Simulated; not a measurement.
All-electron atom: Cf3+ in [Rn] 5f9.

All-electron calculation, Dirac Kohn-Sham, PBE, spin-unpolarised, spherical densities, point nucleus; open shells are shared between the two j in proportion to 2j + 1; speed of light set to 171.295 atomic units (1.25 times the physical value, a model run). Program: a radial shooting solver on a logarithmic mesh with Libxc functionals.

Energy parts (Ry):
part                        energy
total                  -63346.3207
kinetic                 72239.7796
electron-nucleus      -158299.9795
Hartree                 23739.9891
exchange-correlation    -1026.1100

Orbitals (lengths in bohr, moments of r in powers of bohr; r(90%) holds 90 % of the orbital's charge):
[
 {"orbital": "1s1/2", "occ.": "2", "eigenvalue (Ry)": "-9278.681", "<1/r>": "118.6", "r(90%)": "0.0248"},
 {"orbital": "2s1/2", "occ.": "2", "eigenvalue (Ry)": "-1715.742", "<1/r>": "29.45", "r(90%)": "0.0881"},
 {"orbital": "2p1/2", "occ.": "2", "eigenvalue (Ry)": "-1660.127", "<1/r>": "29.41", "r(90%)": "0.0769"},
 {"orbital": "2p3/2", "occ.": "4", "eigenvalue (Ry)": "-1449.076", "<1/r>": "24.04", "r(90%)": "0.0857"},
 {"orbital": "3s1/2", "occ.": "2", "eigenvalue (Ry)": "-443.4013", "<1/r>": "11.07", "r(90%)": "0.211"},
 {"orbital": "3p1/2", "occ.": "2", "eigenvalue (Ry)": "-417.1831", "<1/r>": "10.99", "r(90%)": "0.203"},
 {"orbital": "3p3/2", "occ.": "4", "eigenvalue (Ry)": "-368.1236", "<1/r>": "9.561", "r(90%)": "0.220"},
 {"orbital": "3d3/2", "occ.": "4", "eigenvalue (Ry)": "-324.2285", "<1/r>": "9.487", "r(90%)": "0.196"},
 {"orbital": "3d5/2", "occ.": "6", "eigenvalue (Ry)": "-313.0527", "<1/r>": "9.152", "r(90%)": "0.201"},
 {"orbital": "4s1/2", "occ.": "2", "eigenvalue (Ry)": "-117.8838", "<1/r>": "4.891", "r(90%)": "0.439"},
 {"orbital": "4p1/2", "occ.": "2", "eigenvalue (Ry)": "-105.7032", "<1/r>": "4.795", "r(90%)": "0.441"},
 {"orbital": "4p3/2", "occ.": "4", "eigenvalue (Ry)": "-92.56310", "<1/r>": "4.295", "r(90%)": "0.472"},
 {"orbital": "4d3/2", "occ.": "4", "eigenvalue (Ry)": "-72.02288", "<1/r>": "4.134", "r(90%)": "0.475"},
 {"orbital": "4d5/2", "occ.": "6", "eigenvalue (Ry)": "-69.26715", "<1/r>": "4.016", "r(90%)": "0.485"},
 {"orbital": "4f5/2", "occ.": "6", "eigenvalue (Ry)": "-41.62054", "<1/r>": "3.784", "r(90%)": "0.479"},
 {"orbital": "4f7/2", "occ.": "8", "eigenvalue (Ry)": "-40.83341", "<1/r>": "3.738", "r(90%)": "0.484"},
 {"orbital": "5s1/2", "occ.": "2", "eigenvalue (Ry)": "-27.99200", "<1/r>": "2.259", "r(90%)": "0.882"},
 {"orbital": "5p1/2", "occ.": "2", "eigenvalue (Ry)": "-23.05708", "<1/r>": "2.157", "r(90%)": "0.919"},
 {"orbital": "5p3/2", "occ.": "4", "eigenvalue (Ry)": "-19.72751", "<1/r>": "1.961", "r(90%)": "0.987"},
 {"orbital": "5d3/2", "occ.": "4", "eigenvalue (Ry)": "-11.92859", "<1/r>": "1.751", "r(90%)": "1.11"},
 {"orbital": "5d5/2", "occ.": "6", "eigenvalue (Ry)": "-11.34433", "<1/r>": "1.704", "r(90%)": "1.13"},
 {"orbital": "6s1/2", "occ.": "2", "eigenvalue (Ry)": "-5.50288", "<1/r>": "0.9535", "r(90%)": "1.96"},
 {"orbital": "6p1/2", "occ.": "2", "eigenvalue (Ry)": "-4.06385", "<1/r>": "0.8494", "r(90%)": "2.20"},
 {"orbital": "6p3/2", "occ.": "4", "eigenvalue (Ry)": "-3.52992", "<1/r>": "0.7670", "r(90%)": "2.41"},
 {"orbital": "5f5/2", "occ.": "3.85714", "eigenvalue (Ry)": "-2.65306", "<1/r>": "1.221", "r(90%)": "1.71"},
 {"orbital": "5f7/2", "occ.": "5.14286", "eigenvalue (Ry)": "-2.56525", "<1/r>": "1.200", "r(90%)": "1.74"}
]

The highest occupied level is 5f7/2 at -34.902 eV. The density falls to 0.001 e/bohr^3 at r = 3.39 bohr.

Cost: the calculation behind this took 0.2 s of wall time on one thread (processor not recorded).
